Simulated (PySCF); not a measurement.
Compound: CH10OSi3.
Bonds: Si1–C2, C2–Si3, Si3–O4, O4–Si5. Hydrogens: H6, H7, H8 on Si1; H9, H10 on C2; H11, H12 on Si3; H13, H14, H15 on Si5.

Method: core-valence-separated Tamm–Dancoff BHandHLYP/aug-pcX-1 (pcseg-1 on H, def2-SVPD on Si) in PySCF, non-relativistic, gas phase, PBE0-D3(BJ)/def2-SVP geometry.

Computed oxygen K-edge spectrum, Gaussian lines of 0.4 eV full width, highest printed point 100; it ends one width below the last computed root. Absolute energies from this functional tend to lie a few eV below measured edges; no shift was applied.

photon energy (eV), absorption and a bar:
```
    531.7          0 
    531.8          1 
    531.9          3 #
    532.0          7 ##
    532.1         13 ####
    532.2         16 #####
    532.3         14 ####
    532.4          8 ##
    532.5          4 #
    532.6          1 
    532.7          0 
    532.8          0 
    532.9          1 
    533.0          3 #
    533.1         10 ###
    533.2         24 #######
    533.3         45 ##############
    533.4         67 ####################
    533.5         85 ##########################
    533.6         99 ##############################
    533.7        100 ##############################
    533.8         85 ##########################
    533.9         69 #####################
    534.0         65 ####################
    534.1         66 ####################
    534.2         55 #################
    534.3         35 ##########
    534.4         17 #####
    534.5          8 ##
    534.6          7 ##
```

Task: Assign the maxima to core holes.

Result: 3 maxima:
- 532.2 eV: O4 (siloxane oxygen), 532.21 eV, f = 0.005, 100 % of the height at the exact maximum
- 533.7 eV: O4 (siloxane oxygen), 533.70 eV, f = 0.026, 83 % of the height at the exact maximum; O4 (siloxane oxygen), 533.40 eV, f = 0.014, 15 % of the height at the exact maximum
- 534.1 eV: O4 (siloxane oxygen), 534.12 eV, f = 0.018, 88 % of the height at the exact maximum

Roots within 0.03 eV on the same or equivalent atoms count as one line; shares under 12 % aren't listed.

Vibrational structure and lifetime widths aren't in the curve. The ionisation threshold wasn't computed; near and above it a finite basis only mimics Rydberg series and continuum.

Hardware: Arm Neoverse V2, one thread, no GPU (shared host). Cost: 9.9 s of wall time, 0.79 GiB resident at most.

Conformer computed: `[SiH3:1][CH2:2][SiH2:3][O:4][SiH3:5]`: Si1–C2–Si3–O4 176°, C2–Si3–O4–Si5 174°.

One conformer stands for the species.
